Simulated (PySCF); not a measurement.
Compound: (H2In-mu-SeMe)2, C2H10In2Se2.
Bonds: In1–Se4, In1–Se9, Se4–C5, Se4–In6, In6–Se9, Se9–C10. Hydrogens: H2, H3 on In1; H11, H12, H13 on C5; H7, H8 on In6; H14, H15, H16 on C10.

Method: PBE0-D3(BJ)/def2-SVP geometry optimisation, gas phase, def2 core potentials past Kr in PySCF.

Task: What internal coordinates does the optimisation give?

Result: 
```csv
bond,length (pm)
"In1–H2, In6–H8",172.9
"In1–H3, In6–H7",171.8
In1–Se4 and 3 like bonds,271.5
"Se4–C5, Se9–C10",196.5
C5–H11 and 5 like bonds,109.7
```

Bonds in one row agree within 1 pm and their mean is given. A selection of angles:
```csv
angle,degrees
H2–In1–H3,133.5
H2–In1–Se4,103.5
H3–In1–Se4,107.2
Se4–In1–Se9,94.8
In1–Se4–C5,99.6
In1–Se4–In6,84.7
C5–Se4–In6,98.5
Se4–C5–H11,110.3
Se4–C5–H12,107.5
H11–C5–H12,109.8
```

Dihedral angles: Se9–In1–Se4–C5 89° (synclinal); Se4–In1–Se9–In6 9° (synperiplanar); In1–Se4–In6–Se9 9° (synperiplanar); Se4–In6–Se9–In1 -9° (synperiplanar).

Se4 (selenium bonded to C and 2 In) is pyramidal (angles 99.6°, 98.5° and 84.7°, sum 282.8°, 1.24 Å off the plane of its three neighbours). In1 (indium bonded to 2 Se and 2 H) has angles from 94.8° to 133.5°.

PBE0-D3(BJ)/def2-SVP frequencies: not computed here. One conformer, not necessarily the lowest.

Cost: a run of the PBE0-D3(BJ)/def2-SVP geometry optimisation behind this (16 atoms in its input) took 5.6 min on one thread of Intel Xeon Platinum 8375C, with a peak memory of 1.2 GiB. The host was shared with other jobs.
